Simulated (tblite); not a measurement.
Species: C₄H₇F₃O.
Atom-mapped SMILES: `[CH3:1][O:2][CH2:3][CH2:4][C:5]([F:6])([F:7])[F:8]` (hydrogens: H9, H10, H11 on C1; H12, H13 on C3; H14, H15 on C4)

Computed with GFN2-xTB (tblite), gas phase: Langevin dynamics at 400 K from the optimised GFN2-xTB geometry, time step 0.5 fs, friction 0.01 fs⁻¹, 2000 steps. Over the second half of the run the saved frames average 482 K, 21 % above the target.

The optimised geometry, where the run starts:
```
atom  x, y, z in Å
C1     -2.579    0.002    0.217
O2     -1.359   -0.605   -0.130
C3     -0.241    0.166    0.228
C4      1.011   -0.599   -0.202
C5      2.266    0.167    0.149
F6      2.376    0.398    1.467
F7      2.319    1.369   -0.447
F8      3.377   -0.488   -0.216
H9     -3.363   -0.679   -0.106
H10    -2.700    0.968   -0.287
H11    -2.651    0.157    1.300
H12    -0.223    0.336    1.316
H13    -0.274    1.147   -0.273
H14     0.994   -0.763   -1.280
H15     1.042   -1.567    0.300
```

t = 25 fs, T = 181 K, E(pot) 0.516 eV above the start
```
atom  x, y, z in Å  |  force x, y, z in eV/Å
C1     -2.635   -0.097    0.090   -0.358  -0.050  -0.861
O2     -1.302   -0.558   -0.106   -1.318  -0.748  -0.800
C3     -0.278    0.308    0.172    1.497   0.556  -1.337
C4      0.981   -0.592   -0.097    0.109   0.397   0.491
C5      2.279    0.135    0.186   -0.389   0.746   0.234
F6      2.540    0.373    1.488   -0.438   0.215  -0.188
F7      2.180    1.345   -0.444    0.793  -0.332   0.374
F8      3.376   -0.493   -0.232   -0.069   0.018  -0.513
H9     -3.433   -0.618   -0.557    1.637   0.633   0.525
H10    -2.685    0.983   -0.034   -0.138   0.102  -0.364
H11    -2.881   -0.308    1.094   -0.563  -0.240   1.383
H12    -0.267    0.708    1.178   -0.092  -0.042   0.593
H13    -0.229    1.215   -0.532   -0.274  -0.931   0.581
H14     1.043   -0.793   -1.186   -0.340  -0.480   0.736
H15     0.925   -1.457    0.593   -0.057   0.154  -0.855
```

t = 125 fs, T = 308 K, E(pot) 0.376 eV above the start
```
atom  x, y, z in Å  |  force x, y, z in eV/Å
C1     -2.838   -0.058   -0.130   -0.072  -0.551  -1.330
O2     -1.500   -0.487   -0.264    0.370   0.392   0.388
C3     -0.449    0.307    0.273   -0.576  -0.064   0.229
C4      0.825   -0.539    0.081   -0.267   1.159  -0.073
C5      2.103    0.292    0.270   -1.124  -0.791   0.930
F6      2.490    0.294    1.587    0.043   0.043  -0.859
F7      1.941    1.561   -0.075    0.276   0.354  -0.123
F8      3.063   -0.236   -0.464    0.822   0.096  -0.031
H9     -3.333   -0.953   -0.514   -0.501  -0.191   0.787
H10    -3.148    0.663   -0.889    0.477   0.742  -0.021
H11    -3.174    0.304    0.835    0.258  -0.337   0.277
H12    -0.626    0.467    1.366    0.104   0.106  -0.542
H13    -0.395    1.293   -0.238    0.025  -0.417   0.174
H14     0.834   -0.955   -0.920   -0.047   0.007  -0.203
H15     0.785   -1.337    0.791    0.212  -0.548   0.397
```

t = 175 fs, T = 322 K, E(pot) 0.532 eV above the start
```
atom  x, y, z in Å  |  force x, y, z in eV/Å
C1     -2.888   -0.061   -0.302   -0.099  -0.691   0.504
O2     -1.638   -0.732   -0.081    0.066   1.251   0.238
C3     -0.578    0.197    0.309   -0.822   0.187  -2.300
C4      0.766   -0.430   -0.091   -0.044  -0.335   0.204
C5      2.027    0.345    0.392    0.064  -0.577  -1.781
F6      2.472    0.248    1.649   -0.629  -0.162  -0.507
F7      1.963    1.661    0.096   -0.042  -0.438   0.258
F8      3.021   -0.170   -0.420   -0.035   0.520   0.767
H9     -3.709   -0.772   -0.431    0.452  -0.580   0.222
H10    -2.921    0.490   -1.230    0.498   0.632  -0.136
H11    -3.179    0.534    0.572    0.273   0.236  -0.229
H12    -0.634    0.465    1.334   -0.001  -0.244   1.264
H13    -0.751    1.175   -0.229    0.269  -0.752   0.062
H14     0.854   -0.637   -1.202   -0.119   0.841   1.096
H15     0.779   -1.445    0.319    0.172   0.112   0.340
```

t = 325 fs, T = 283 K, E(pot) 0.525 eV above the start
```
atom  x, y, z in Å  |  force x, y, z in eV/Å
C1     -2.579    0.010   -1.085    1.550  -0.215   2.017
O2     -1.576   -0.884   -0.511   -0.475   0.341  -0.496
C3     -0.549   -0.238    0.209   -0.502   0.436  -0.967
C4      0.812   -0.776   -0.137    1.796  -0.186   0.556
C5      1.881    0.127    0.528    0.190   0.645  -1.544
F6      1.942    0.083    1.857    0.242  -0.199  -0.505
F7      1.709    1.434    0.180   -0.651  -0.088   0.512
F8      3.099   -0.070   -0.059   -0.185  -0.790   0.980
H9     -3.243   -0.632   -1.605   -0.654  -0.377  -0.312
H10    -2.043    0.665   -1.772   -0.380   0.380   0.099
H11    -3.054    0.513   -0.189    0.190  -0.112  -1.296
H12    -0.626   -0.463    1.231   -0.728  -0.183   1.826
H13    -0.598    0.858    0.098    0.038  -0.201  -0.249
H14     1.078   -0.773   -1.189   -0.282  -0.042  -0.234
H15     0.952   -1.802    0.276   -0.150   0.593  -0.385
```

t = 525 fs, T = 455 K, E(pot) 0.672 eV above the start
```
atom  x, y, z in Å  |  force x, y, z in eV/Å
C1     -2.630    0.579   -0.686   -1.973   0.281  -1.379
O2     -1.866   -0.450   -0.184    1.038   1.010   1.444
C3     -0.822    0.073    0.696    0.292  -1.164  -1.003
C4      0.429   -0.563    0.018    0.441   1.249  -0.865
C5      1.761   -0.196    0.670   -0.644  -0.508   0.110
F6      1.869   -0.847    1.843   -0.068   0.474   0.482
F7      1.839    1.117    0.819   -0.207   0.855   0.814
F8      2.898   -0.478    0.053    0.244  -0.693  -0.949
H9     -3.020    0.207   -1.687    0.067   0.311   1.074
H10    -2.075    1.510   -0.949   -0.257  -0.515   0.515
H11    -3.528    0.796   -0.001    1.105   0.022  -0.871
H12    -0.843   -0.409    1.666   -0.632   0.211   0.457
H13    -0.870    1.187    0.766    0.304  -0.932  -0.097
H14     0.451   -0.133   -1.023    0.092  -0.853   0.701
H15     0.264   -1.643    0.076    0.198   0.252  -0.434
```

t = 675 fs, T = 394 K, E(pot) 0.882 eV above the start
```
atom  x, y, z in Å  |  force x, y, z in eV/Å
C1     -2.449    1.217   -0.406    1.126   2.136   2.126
O2     -2.073    0.128    0.417    0.111  -0.323   0.114
C3     -0.695    0.070    0.741   -1.064  -0.076   2.087
C4      0.312    0.107   -0.334    1.824   3.405  -0.819
C5      1.705    0.081    0.281    0.160  -1.234  -2.187
F6      1.754   -0.798    1.224    0.567  -1.154   1.848
F7      2.203    1.214    0.707   -0.016   0.652   0.238
F8      2.595   -0.395   -0.680   -0.315   0.525   0.440
H9     -1.550    1.910   -0.434   -1.200  -0.228  -0.118
H10    -3.360    1.823   -0.074    1.138  -1.038   0.169
H11    -2.634    0.865   -1.348   -0.496  -0.789  -2.488
H12    -0.503   -0.932    1.224   -0.782   0.960   0.070
H13    -0.487    0.924    1.477   -0.026  -0.944  -0.546
H14     0.410    1.079   -0.877   -0.724  -0.152   0.097
H15     0.247   -0.597   -1.093   -0.302  -1.742  -1.031
```

t = 725 fs, T = 589 K, E(pot) 0.673 eV above the start
```
atom  x, y, z in Å  |  force x, y, z in eV/Å
C1     -2.602    1.090   -0.103   -1.386  -2.855  -2.117
O2     -2.012    0.071    0.644   -2.075  -1.458  -0.057
C3     -0.743    0.136    1.005    3.649   1.081  -0.054
C4      0.306    0.021   -0.222   -0.300  -1.434   0.725
C5      1.792   -0.036    0.161   -1.116   1.089   1.100
F6      2.106   -0.916    1.096   -0.258  -0.720   0.691
F7      2.284    1.140    0.665   -0.303  -0.231  -0.570
F8      2.488   -0.377   -0.882    1.020   0.035  -1.327
H9     -2.212    2.003    0.108    1.082   2.644   0.308
H10    -3.647    1.011    0.123   -0.731   0.373   0.619
H11    -2.645    0.813   -1.209    0.833   0.578   0.826
H12    -0.537   -0.621    1.776   -0.102  -0.180  -0.463
H13    -0.486    1.103    1.489   -0.062   0.093  -0.039
H14     0.181    0.882   -0.896   -0.081  -0.585   0.076
H15     0.164   -1.008   -0.713   -0.170   1.572   0.282
```

t = 750 fs, T = 613 K, E(pot) 0.862 eV above the start
```
atom  x, y, z in Å  |  force x, y, z in eV/Å
C1     -2.580    0.955    0.170   -0.602   0.211  -2.844
O2     -1.948   -0.108    0.782    0.970   0.733   0.021
C3     -0.595    0.209    1.029    0.192  -1.498   1.996
C4      0.345   -0.102   -0.113   -1.344   0.282  -0.323
C5      1.806   -0.215    0.153   -0.914   4.293   1.326
F6      2.219   -1.024    1.063    0.445  -1.335   0.333
F7      2.262    1.083    0.691   -0.323  -1.479  -0.877
F8      2.336   -0.326   -1.014    1.971  -0.646  -1.122
H9     -2.309    1.939    0.583   -0.244  -0.382  -0.122
H10    -3.633    0.740    0.184   -0.629   0.212   0.664
H11    -2.433    0.966   -1.009    0.464   0.179   1.776
H12    -0.358   -0.450    1.883    0.204  -0.131  -0.073
H13    -0.433    1.208    1.434   -0.241   0.411  -0.332
H14     0.136    0.704   -0.853    0.591  -0.786  -0.002
H15     0.127   -1.099   -0.488   -0.539  -0.064  -0.420
```

t = 850 fs
```
atom  x, y, z in Å
C1     -2.409    1.015    0.996
O2     -1.688   -0.105    1.456
C3     -0.304   -0.080    1.291
C4      0.238   -0.357   -0.150
C5      1.799   -0.331   -0.080
F6      2.161   -1.461    0.591
F7      2.181    0.757    0.701
F8      2.314   -0.276   -1.213
H9     -3.314    0.997    1.466
H10    -2.707    0.829   -0.057
H11    -1.972    1.939    1.223
H12     0.097   -0.882    1.937
H13     0.146    0.894    1.487
H14     0.025    0.484   -0.868
H15    -0.276   -1.275   -0.380
```

**Question.** Estimate the potential energy and the forces of this last frame.

**Answer.** 0.861 eV above the start.

| atom | Fx (eV/Å) | Fy (eV/Å) | Fz (eV/Å) |
| --- | --- | --- | --- |
| C1 | 0.636 | -1.694 | -1.880 |
| O2 | 0.388 | -0.121 | 0.242 |
| C3 | 0.625 | 0.302 | -0.581 |
| C4 | -0.101 | 1.421 | 0.205 |
| C5 | -3.564 | -0.653 | 3.816 |
| F6 | 0.752 | 0.531 | -0.263 |
| F7 | 0.231 | -1.070 | -0.953 |
| F8 | 2.021 | 0.193 | -2.745 |
| H9 | -2.523 | -0.208 | 1.768 |
| H10 | 0.709 | 0.653 | -0.046 |
| H11 | 1.050 | 1.235 | -0.179 |
| H12 | -0.165 | 0.468 | -0.075 |
| H13 | -0.346 | 0.198 | 0.971 |
| H14 | -0.340 | -0.847 | 0.617 |
| H15 | 0.626 | -0.408 | -0.899 |

The bond farthest from its length at the start is C5–F8 (1.246 against 1.341 Å), and half the difference of its two atoms' forces along it is +4.16 eV/Å (positive lengthens). The largest atomic force is 5.26 eV/Å.

What follows is the cost of the whole dynamics run. The run took 7.8 s wall on one thread, Arm Neoverse V2 (shared host).
